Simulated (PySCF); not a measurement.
The vertical singlet excitations below were computed for one of the candidates. Computed with TDDFT PBE0/def2-SVPD, vertical, gas phase, core orbitals frozen in the response in PySCF 2.14.0, density-fitted response routines. Geometries: GFN2-xTB, one conformer each.

| state | E (eV) | f | main configurations (H = HOMO, L = LUMO) |
| --- | --- | --- | --- |
| S1 | 4.86 | 0.0001 | H→L (97%) |
| S2 | 6.44 | 0.127 | H-1→L (66%), H-2→L (31%) |
| S3 | 6.52 | 0.343 | H-2→L (67%), H-1→L (30%) |
| S4 | 7.23 | 0.0008 | H-3→L (81%), H-5→L (17%) |
| S5 | 7.69 | 0.0001 | H-5→L (73%), H-3→L (15%) |
| S6 | 7.77 | 0.032 | H→L+1 (91%) |
| S7 | 8.01 | 0.032 | H-1→L+1 (66%), H-1→L+2 (33%) |
| S8 | 8.13 | 0.013 | H-4→L (95%) |

Orbital energies (eV): HOMO-3 -10.05, HOMO-2 -8.77, HOMO-1 -8.30, HOMO -8.09, LUMO -1.39, LUMO+1 0.74, LUMO+2 1.23.

**Question.** Which structure fits? All have the formula C5H8O2.
A. `OCC=C=CCO`
B. `C=CC(=O)OCC`
C. `C=CC1OCCO1`
D. `C=CCC(=O)OC`

**Answer.** B. Its S1, at 4.86 eV, is the lowest among the candidates; the nearest of the others has S1 at 5.63 eV. S1 is HOMO→LUMO (97%). Löwdin shares by element: HOMO oxygen 77%, carbon 17% or more; LUMO carbon 68% or more, oxygen 13% or more (atoms not listed hold the other 20%). At the same level the other candidates give, for their lowest levels:
- `C=CC1OCCO1`: 6.25 eV (f 0.000); 6.54 eV (f 0.003); 7.33 eV (f 0.005); 7.44 eV (f 0.027); 7.54 eV (f 0.236); T1 4.46 eV; HOMO -7.73, LUMO -0.08 eV
- `OCC=C=CCO`: 5.63 eV (f 0.000); 6.22 eV (f 0.001); 6.61 eV (f 0.009); 6.75 eV (f 0.041); 6.89 eV (f 0.030); T1 4.53 eV; HOMO -7.50, LUMO -0.17 eV
- `C=CCC(=O)OC`: 5.87 eV (f 0.012); 6.80 eV (f 0.050); 7.21 eV (f 0.085); 7.37 eV (f 0.024); 7.78 eV (f 0.014); T1 4.45 eV; HOMO -7.65, LUMO -0.15 eV

Conformer computed: `[CH2:1]=[CH:2][C:3](=[O:4])[O:5][CH2:6][CH3:7]`: C1–C2–C3–O4 0°, C2–C3–O5–C6 180°, C3–O5–C6–C7 180°.
Triplets come from the Tamm–Dancoff approximation.

Run times: 4 timed runs behind this (TDDFT PBE0/def2-SVPD; inputs of 15 atoms) took 24 to 31 s of wall time each, on one thread of Arm Neoverse V2 or Intel Xeon Platinum 8375C (where recorded). Some hosts were shared with other jobs, which can slow a run.
